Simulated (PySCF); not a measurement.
# Atomic charges against the basis set

Species: CH5GeNOSi.
Numbering: `[N:1]#[C:2][GeH2:3][O:4][SiH3:5]` (hydrogens: H6, H7 on Ge3; H8, H9, H10 on Si5)

PBE0 throughout (PySCF), one geometry, spherical d and f functions. One conformer (not necessarily the lowest) at the PBE0-D3(BJ)/def2-SVP geometry, without solvent, vibrations or thermal averaging. The calculation is non-relativistic, for germanium too. Atoms taken as equivalent share a column and are averaged.

Mulliken charges (e):

| basis | functions | N1 | C2 | Ge3 | O4 | Si5 | H6/H7 | H8/H9/H10 |
| --- | --- | --- | --- | --- | --- | --- | --- | --- |
| STO-3G | 47 | -0.203 | -0.127 | +0.658 | -0.489 | +0.656 | -0.064 | -0.122 |
| pcSseg-0 | 75 | -0.369 | -0.249 | +1.141 | -0.990 | +0.786 | -0.024 | -0.090 |
| 6-31G | 77 | -0.272 | -0.073 | +0.868 | -0.913 | +0.841 | -0.047 | -0.119 |
| 6-31G* | 102 | -0.250 | +0.129 | +0.315 | -0.658 | +0.594 | +0.058 | -0.082 |
| cc-pVDZ | 112 | -0.099 | -0.188 | +0.645 | -0.566 | +0.441 | -0.031 | -0.057 |
| def2-SVP | 117 | -0.042 | -0.254 | +0.715 | -0.627 | +0.569 | -0.049 | -0.088 |
| aug-cc-pVDZ | 177 | -0.293 | -0.099 | +0.529 | -1.127 | -0.166 | +0.236 | +0.228 |
| def2-TZVP | 208 | -0.027 | -0.204 | +0.388 | -0.468 | +0.297 | +0.043 | -0.024 |
| cc-pVTZ | 237 | -0.053 | -0.227 | +0.623 | -0.425 | +0.282 | -0.055 | -0.030 |

IAO charges (e):

```json
{"basis": "STO-3G", "functions": "47", "N1": "-0.153", "C2": "-0.225", "Ge3": "+0.929", "O4": "-0.690", "Si5": "+0.768", "H6/H7": "-0.118", "H8/H9/H10": "-0.131"}
{"basis": "pcSseg-0", "functions": "75", "N1": "-0.171", "C2": "-0.166", "Ge3": "+0.834", "O4": "-0.783", "Si5": "+0.683", "H6/H7": "-0.059", "H8/H9/H10": "-0.093"}
{"basis": "6-31G", "functions": "77", "N1": "-0.170", "C2": "-0.165", "Ge3": "+0.834", "O4": "-0.788", "Si5": "+0.688", "H6/H7": "-0.059", "H8/H9/H10": "-0.094"}
{"basis": "6-31G*", "functions": "102", "N1": "-0.180", "C2": "-0.155", "Ge3": "+0.859", "O4": "-0.829", "Si5": "+0.829", "H6/H7": "-0.065", "H8/H9/H10": "-0.132"}
{"basis": "cc-pVDZ", "functions": "112", "N1": "-0.173", "C2": "-0.163", "Ge3": "+0.880", "O4": "-0.828", "Si5": "+0.819", "H6/H7": "-0.074", "H8/H9/H10": "-0.129"}
{"basis": "def2-SVP", "functions": "117", "N1": "-0.172", "C2": "-0.162", "Ge3": "+0.886", "O4": "-0.827", "Si5": "+0.837", "H6/H7": "-0.078", "H8/H9/H10": "-0.135"}
{"basis": "aug-cc-pVDZ", "functions": "177", "N1": "-0.189", "C2": "-0.151", "Ge3": "+0.885", "O4": "-0.839", "Si5": "+0.820", "H6/H7": "-0.072", "H8/H9/H10": "-0.127"}
{"basis": "def2-TZVP", "functions": "208", "N1": "-0.186", "C2": "-0.157", "Ge3": "+0.906", "O4": "-0.855", "Si5": "+0.866", "H6/H7": "-0.077", "H8/H9/H10": "-0.140"}
{"basis": "cc-pVTZ", "functions": "237", "N1": "-0.184", "C2": "-0.159", "Ge3": "+0.904", "O4": "-0.851", "Si5": "+0.851", "H6/H7": "-0.077", "H8/H9/H10": "-0.136"}
```

Hirshfeld charges (e):

```
      basis  functions      N1      C2     Ge3      O4     Si5   H6/H7  H8/H9/H10
     STO-3G         47  -0.179  -0.078  +0.478  -0.311  +0.442  -0.048     -0.086
   pcSseg-0         75  -0.177  -0.063  +0.520  -0.354  +0.399  -0.047     -0.077
      6-31G         77  -0.173  -0.057  +0.504  -0.375  +0.385  -0.040     -0.068
     6-31G*        102  -0.186  -0.034  +0.459  -0.327  +0.365  -0.031     -0.072
    cc-pVDZ        112  -0.179  -0.046  +0.481  -0.312  +0.368  -0.041     -0.076
   def2-SVP        117  -0.184  -0.040  +0.478  -0.312  +0.375  -0.042     -0.078
aug-cc-pVDZ        177  -0.194  -0.044  +0.499  -0.341  +0.378  -0.038     -0.074
  def2-TZVP        208  -0.195  -0.041  +0.494  -0.328  +0.371  -0.037     -0.076
    cc-pVTZ        237  -0.190  -0.043  +0.494  -0.325  +0.370  -0.041     -0.075
```

ESP-fitted charges (e):

```tsv
basis	functions	N1	C2	Ge3	O4	Si5	H6/H7	H8/H9/H10
STO-3G	47	-0.383	+0.218	+0.328	-0.266	+0.404	-0.033	-0.079
pcSseg-0	75	-0.384	+0.155	+0.650	-0.579	+0.698	-0.075	-0.130
6-31G	77	-0.394	+0.222	+0.475	-0.555	+0.601	-0.025	-0.099
6-31G*	102	-0.363	+0.193	+0.308	-0.370	+0.433	+0.016	-0.077
cc-pVDZ	112	-0.338	+0.142	+0.415	-0.358	+0.364	-0.018	-0.063
def2-SVP	117	-0.351	+0.153	+0.449	-0.388	+0.441	-0.029	-0.082
aug-cc-pVDZ	177	-0.376	+0.178	+0.411	-0.348	+0.371	-0.017	-0.067
def2-TZVP	208	-0.368	+0.166	+0.418	-0.342	+0.370	-0.020	-0.068
cc-pVTZ	237	-0.362	+0.165	+0.406	-0.341	+0.378	-0.017	-0.070
```

Some averages cover members that differ in this geometry, most widely: H8/H9/H10, Mulliken in aug-cc-pVDZ +0.211 to +0.243 e.

Problem. Which scheme is steadiest as the basis changes?

Solution. Largest range over the bases for any column: Hirshfeld 0.08 e, IAO 0.18 e, ESP-fitted 0.34 e, Mulliken 1.01 e. Hirshfeld charges move least and Mulliken charges most, counted in e. Without the minimal STO-3G basis the ranges are Hirshfeld 0.06, IAO 0.18, ESP-fitted 0.34, Mulliken 1.01 e.

Problem. How much do the charges still move between the two largest bases, def2-TZVP and cc-pVTZ?

Solution. At most, over all atoms: Mulliken 0.235 e, IAO 0.015 e, Hirshfeld 0.005 e, ESP-fitted 0.013 e.

Problem. What do the same runs give for the total energy, the frontier levels and the dipole moment?

Solution. 
| basis | energy (Eh) | HOMO (eV) | LUMO (eV) | μ (D) |
| --- | --- | --- | --- | --- |
| STO-3G | -2507.5506 | -4.42 | 3.53 | 2.93 |
| pcSseg-0 | -2533.8996 | -8.69 | -1.11 | 2.66 |
| 6-31G | -2536.5555 | -8.56 | -1.03 | 2.39 |
| 6-31G* | -2536.7169 | -8.72 | -0.98 | 2.87 |
| cc-pVDZ | -2536.9996 | -8.73 | -0.98 | 2.82 |
| def2-SVP | -2536.5473 | -8.81 | -1.02 | 2.82 |
| aug-cc-pVDZ | -2537.0142 | -8.84 | -1.32 | 3.13 |
| def2-TZVP | -2537.1161 | -8.90 | -1.22 | 3.12 |
| cc-pVTZ | -2537.1472 | -8.88 | -1.21 | 3.06 |

The dipole is fixed by the density alone, so its range of 0.74 D shows that the density itself changes with the basis, not only its division among atoms.

Run times: 9 timed runs behind this (inputs of 10 atoms) took 3.9 to 47 s of wall time each (median 12 s), on one thread of Arm Neoverse V1. Of these: PBE0/STO-3G NMR shielding, 3.9 s; PBE0/6-31G NMR shielding, 7.8 s; PBE0/6-31G* NMR shielding, 12 s; PBE0/cc-pVDZ NMR shielding, 14 s; PBE0/aug-cc-pVDZ NMR shielding, 26 s; PBE0/cc-pVTZ NMR shielding, 47 s. The times give a sense of scale, and aren't a controlled comparison. The hosts were shared, so the times are rough.
